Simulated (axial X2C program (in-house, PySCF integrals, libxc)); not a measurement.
## Outer orbitals of DsH at 1.555 Å, PBE0

Computed with an in-house all-electron X2C program for linear molecules (integrals from PySCF). Spin-free means the one-electron spin-free X2C Hamiltonian; two-component (2c) means X2C with spin–orbit coupling and atomic mean-field two-electron Coulomb and Gaunt terms, so the difference of the two also holds small scalar two-electron terms. Basis: Ds dyall-cv3z [14s16p12d9f4g], H dyall-v3z [6s2p1d] (cores contracted in-house); Gaussian nuclei, density fitting, unrestricted open shells. Masses: Ds 281 u (mass number), H 1.008 u.

The distance is close to the 2c PBE0 minimum; the highest filled and lowest empty levels are listed.

Spin-free orbitals, state M_S = 1/2, Λ = 2 (beyond evenly filled blocks: δ+α, δ+β, δ-α) (Löwdin shares):

```
symmetry  occupied  ε (eV)             atomic character
      σα       yes  -12.24  44% H s, 26% Ds s, 25% Ds d
      σβ       yes  -12.22  45% H s, 26% Ds d, 25% Ds s
      σα       yes   -8.61   48% Ds d, 45% Ds s, 4% H s
     π-α       yes   -7.88             95% Ds d, 4% H p
     π+α       yes   -7.88             95% Ds d, 4% H p
     δ-α       yes   -7.82                    100% Ds d
     δ+α       yes   -7.82                    100% Ds d
      σβ       yes   -7.77   47% Ds s, 45% Ds d, 4% H s
     π+β       yes   -7.55             95% Ds d, 4% H p
     π-β       yes   -7.42             95% Ds d, 4% H p
     δ+β       yes   -7.01                    100% Ds d
     δ-β        no   -3.85                    100% Ds d
      σα        no   -2.15  60% Ds p, 15% Ds d, 14% H s
      σβ        no   -2.10  59% Ds p, 17% Ds d, 14% H s
     π+α        no   -0.46             98% Ds p, 2% H p
     π-α        no   -0.46             98% Ds p, 2% H p
```

Spinors with spin–orbit coupling (state Ω = 5/2):

```json
{"ω": "1/2", "occupied": "yes", "ε (eV)": "-12.45", "atomic character": "42% H s, 29% Ds d, 24% Ds s", "λ mixture": "97% σ, 3% π"}
{"ω": "-1/2", "occupied": "yes", "ε (eV)": "-12.44", "atomic character": "42% H s, 30% Ds d, 23% Ds s", "λ mixture": "97% σ, 3% π"}
{"ω": "-3/2", "occupied": "yes", "ε (eV)": "-9.37", "atomic character": "99% Ds d", "λ mixture": "84% δ, 16% π"}
{"ω": "1/2", "occupied": "yes", "ε (eV)": "-9.33", "atomic character": "60% Ds d, 34% Ds s, 4% H s", "λ mixture": "68% σ, 32% π"}
{"ω": "-1/2", "occupied": "yes", "ε (eV)": "-9.05", "atomic character": "74% Ds d, 18% Ds s, 4% H s", "λ mixture": "65% π, 35% σ"}
{"ω": "3/2", "occupied": "yes", "ε (eV)": "-8.88", "atomic character": "98% Ds d", "λ mixture": "64% δ, 36% π"}
{"ω": "1/2", "occupied": "yes", "ε (eV)": "-7.61", "atomic character": "76% Ds d, 14% Ds s, 4% Ds p", "λ mixture": "63% π, 37% σ"}
{"ω": "-1/2", "occupied": "yes", "ε (eV)": "-7.36", "atomic character": "57% Ds d, 32% Ds s, 5% Ds p", "λ mixture": "70% σ, 30% π"}
{"ω": "5/2", "occupied": "yes", "ε (eV)": "-6.98", "atomic character": "100% Ds d", "λ mixture": "100% δ"}
{"ω": "3/2", "occupied": "yes", "ε (eV)": "-6.82", "atomic character": "96% Ds d, 3% H p", "λ mixture": "64% π, 36% δ"}
{"ω": "-3/2", "occupied": "yes", "ε (eV)": "-6.68", "atomic character": "95% Ds d, 4% H p", "λ mixture": "84% π, 16% δ"}
{"ω": "-5/2", "occupied": "no", "ε (eV)": "-3.14", "atomic character": "100% Ds d", "λ mixture": "100% δ"}
{"ω": "-1/2", "occupied": "no", "ε (eV)": "-2.64", "atomic character": "66% Ds p, 19% Ds d, 8% H s", "λ mixture": "72% σ, 28% π"}
{"ω": "1/2", "occupied": "no", "ε (eV)": "-2.61", "atomic character": "65% Ds p, 17% Ds d, 9% H s", "λ mixture": "77% σ, 23% π"}
{"ω": "-1/2", "occupied": "no", "ε (eV)": "-0.79", "atomic character": "89% Ds p, 4% H s, 3% H p", "λ mixture": "73% π, 27% σ"}
```

Q: How does the gap between the highest filled and lowest empty level change from the spin-free to the 2c table?

A: From 3.16 to 3.54 eV at PBE0, a change of 0.38 eV.

Mulliken charges and populations of the two-component result (they depend on the basis, above all on diffuse functions):

Ds -0.08 e (s 13.75 p 30.08 d 38.25 f 28.01), H 0.08 e (s 0.85 p 0.06 d 0.01). ⟨Lz⟩ = 1.99 ħ and ⟨Sz⟩ = 0.51 ħ (0.51 and 0.00 on the two atoms), which add up to Ω.

Occupations by symmetry block were frozen at the best pattern of an incomplete PBE0 search. Density functionals use the spin component along the axis (collinear). The functionals have no current-density term, which raises determinants with orbital currents, atoms included.

Cost: 3 timed runs behind this (inputs of 2 atoms) needed 9.2 to 55 s of wall time each, on one thread of Intel Xeon at 2.3 GHz. The hosts were shared with other jobs, which can slow a run.
